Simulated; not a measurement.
Harmonic frequencies (cm⁻¹) at PBE0-D4/def2-TZVP from the program: 234, 322, 338, 441, 455, 487, 565, 596, 677, 715, 947, 1947, 1955, 2226, 2241.

Problem. Which molecule is it?
A. `[SiH2]1[S][SnH2]1`
B. `ClBCCl`
C. `B[SiH](F)Cl`
D. `Cl[SiH2]C1=CS1`

Solution. A.

Wall-clock times of runs on species here: PBE0-D4/def2-TZVP vibrational analysis (4 runs), 67 s to 3.8 min each. They ran on 2 threads of Arm Neoverse V1 or Arm Neoverse V2. Shared hosts; development build.
